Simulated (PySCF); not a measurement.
## Nuclear quadrupole coupling in `CSCP(C)[SiH3]`

C3H11PSSi.
Cartesian coordinates in Å at the PBE0-D3(BJ)/def2-SVP level; atoms count from 1:
```
atom  x, y, z in Å
C1     2.805    0.143    0.098
S2     1.647    0.807   -1.117
C3     0.363   -0.465   -1.093
P4    -0.449   -0.651    0.586
C5    -2.098   -1.337    0.070
Si6   -1.017    1.525    0.868
H7     3.630    0.865    0.171
H8     3.211   -0.827   -0.229
H9     2.339    0.030    1.087
H10   -0.369   -0.144   -1.852
H11    0.776   -1.436   -1.416
H12   -2.757   -1.386    0.950
H13   -1.955   -2.366   -0.295
H14   -2.597   -0.750   -0.717
H15   -1.409    2.174   -0.424
H16    0.067    2.301    1.534
H17   -2.210    1.523    1.777
```

Field gradients from the PBE0/pcSseg-1 density (PySCF, non-relativistic), principal values in atomic units, ordered |Vxx| ≤ |Vyy| ≤ |Vzz|:

```
atom     Vxx     Vyy      Vzz
  S2  0.5926  2.4712  -3.0637
```

Task: Find the asymmetry η = (Vxx − Vyy)/Vzz and the couplings χ = eQV/h (234.96 MHz × Q in barn × V in au), with Q(33S) = −0.0678 b.

Result: 
| atom | environment | nucleus | η | χzz (MHz) | χxx (MHz) | χyy (MHz) |
| --- | --- | --- | --- | --- | --- | --- |
| S2 | sulfide sulfur | 33S | 0.61 | 48.81 | -9.44 | -39.37 |

Task: What is Vzz at S2 in SI units (1 au = 9.71736 × 10²¹ V/m²)?

Result: -3.0637 au = -29.771 × 10²¹ V/m².

Task: And the gradient at the other heavy atoms, for which no coupling is worked out here?

Result: 
```
atom                     environment  Vzz (au)     η
  C1                 S-methyl carbon     0.252  0.09
  C3      sp3 carbon bound to sulfur     0.208  0.52
  P4     three-coordinate phosphorus    -1.319  0.33
  C5  sp3 carbon bound to phosphorus     0.095  0.10
 Si6                    SiH3 silicon     0.176  0.51
```

Task: What couplings would deuterons (Q(2H) = 0.00286 b) have in place of the hydrogens, at this geometry?

Result: 
```tsv
atom	bonded to	bond length (Å)	Vzz (au)	η	χzz (kHz)
H7	C1	1.099	0.2931	0.05	197
H8	C1	1.101	0.2894	0.04	194
H9	C1	1.100	0.2866	0.05	193
H10	C3	1.103	0.2857	0.05	192
H11	C3	1.103	0.2861	0.03	192
H12	C5	1.100	0.2949	0.02	198
H13	C5	1.101	0.2937	0.02	197
H14	C5	1.102	0.2915	0.01	196
H15	Si6	1.498	0.1405	0.03	94
H16	Si6	1.491	0.1447	0.03	97
H17	Si6	1.499	0.1383	0.01	93
```

The structure is a single PBE0-D3(BJ)/def2-SVP conformer in the gas phase; no vibrational or solvent corrections. The small basis limits the accuracy of the gradients.

The run behind these numbers computed NMR shieldings as well. On one thread, Arm Neoverse V2 (aarch64), shared host with 96 logical CPUs at a one-minute load of 41, this took 23 s of wall time and 0.86 GiB of memory at its peak.
